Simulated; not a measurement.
Method: CAM-B3LYP-D3(BJ)/def2-SVP // B3LYP-D3(BJ)/def2-SVP. Isolated molecules, 0 K electronic values unless said otherwise. One relaxed conformer stands for a flexible species; it need not be the lowest.  In the def2 sets, heavy atoms carry core potentials.

Reference species: adamantane-like cage (HSn)3(methylSn)O6 (neutral, multiplicity 1).

The LUMO comes out as -0.71 eV and the HOMO is -9.44 eV. The HOMO–LUMO gap comes out as 8.74 eV.

After one change: the LUMO increases by 0.04 eV; the HOMO rises by 0.18 eV; the HOMO–LUMO gap drops by 0.15 eV.

Task: Which change was made? The new species is one of these.
A) adamantane-like cage (HSn)3(phenylSn)O6
B) adamantane-like cage (HSn)3(n-butylSn)O6
C) adamantane-like cage (HSn)3(benzylSn)O6
D) adamantane-like cage (HSn)3(2,2,2-trifluoroethylSn)O6

Result: B, adamantane-like cage (HSn)3(n-butylSn)O6
